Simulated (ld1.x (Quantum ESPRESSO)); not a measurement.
**osmium (Os): excitation energies, all-electron against TM semilocal**

```json
{
 "Element": "osmium (Os)",
 "Generator": "ld1.x (Quantum ESPRESSO) 7.5",
 "Type": "norm-conserving Troullier–Martins (semilocal form)",
 "Functional": "PBEsol",
 "Relativity": "scalar-relativistic",
 "Frozen core": "[Kr] 4d10 4f14 5s2",
 "Valence charge": "14",
 "Reference configuration": "5p6 5d6 6s1.75 6p0.25",
 "Partial waves": "6s (bound): rc 2.55 bohr; 5p (bound): rc 1.40 bohr; 5d (bound): rc 1.55 bohr",
 "Local potential": "the d channel",
 "Core correction": "a·sin(br)/r model core inside 1.30 bohr"
}
```

Occupied shells without a wave of their own: 6p. They enter only through the test configuration that unscreens the potential, and ld1.x also counts them in the model core charge.

Energies are relative to the spin-unpolarised reference configuration 5p6 5d6 6s1.75 6p0.25; without spin polarisation the order of configurations can differ from experiment.

ld1.x takes every shell without a wave as core, so the model core holds the 6p electrons as well and exchange and correlation see them twice. This cancels in the reference configuration, but the file is broken for other ones, and its errors say nothing about a proper core correction.

| valence configuration | charge | ΔE all-electron (eV) | error AE − PS (meV) |
| --- | --- | --- | --- |
| 5p6 5d6 6s2 6p0 | 0 | -1.248 | -11 |
| 5p6 5d6 6s1 6p0 | +1 | 8.376 | -50 |
| 5p6 5d6 6s0 6p0 | +2 | 25.316 | -155 |
| 5p6 5d4 6s0 6p0 | +4 | 95.704 | -226 |
| 5p6 5d6.5 6s1.5 6p0 | 0 | -1.188 | -14 |
| 5p5 5d6 6s2 6p0 | +1 | 55.702 | -195 |
| 5p6 5d6 6s0 6p1 | +1 | 14.593 | +17 |

Cost: the run behind this needed 2 s of wall time on one thread (processor not recorded).
